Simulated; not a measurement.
Species: neutral thorium. Configuration: [Rn] 6d2 7s2. All-electron calculation, Dirac Kohn-Sham, PBE, spin-unpolarised, spherical densities, point nucleus; open shells fill j = l - 1/2 first. Program: a radial shooting solver on a logarithmic mesh with Libxc functionals.

Radial electron density D(r) = 4 pi r^2 rho(r):

r (bohr)   D(r) (e/bohr)
0.0005596          9.349
0.0006567          11.69
0.0007707          14.57
0.0009044          18.10
0.001061           22.39
0.001246           27.56
0.001462           33.72
0.001715           40.98
0.002013           49.41
0.002362           59.02
0.002772           69.74
0.003253           81.36
0.003817           93.52
0.00448            105.7
0.005257           117.1
0.006169           126.8
0.007182           133.6
0.008428           137.5
0.00989            137.7
0.01161            134.3
0.01362            128.8
0.01598            123.4
0.01876            121.1
0.02201            124.6
0.02583            134.8
0.03031            149.8
0.03557            164.7
0.04174            173.0
0.04899            170.1
0.05749            157.5
0.06746            143.8
0.07917            139.5
0.0929             149.0
0.109              163.3
0.1279             166.0
0.1501             147.8
0.1762             119.1
0.2068             101.8
0.2426             106.0
0.2847             117.7
0.3341             114.6
0.3921             91.31
0.4601             62.80
0.54               44.68
0.6337             38.02
0.7436             34.08
0.8727             27.27
1.024              19.22
1.192              13.51
1.399              10.15
1.642              8.043
1.927              6.029
2.261              4.115
2.653              2.688
3.114              1.819
3.654              1.285
4.288             0.8728
5.032             0.5198
5.905             0.2574
6.929             0.1036
8.132            0.03304
9.543           0.007984
11.2            0.001404
13.14          0.0001740

D(r) has 4 maxima, at r = 0.00920, 0.0434, 0.121, 0.301 bohr, and minima at 0.0186, 0.0767, 0.215 bohr, inside which lie 2.06, 10.92, 30.06 electrons.

Time and hardware: the run behind this took 0.28 s of wall time on one thread (processor not recorded).
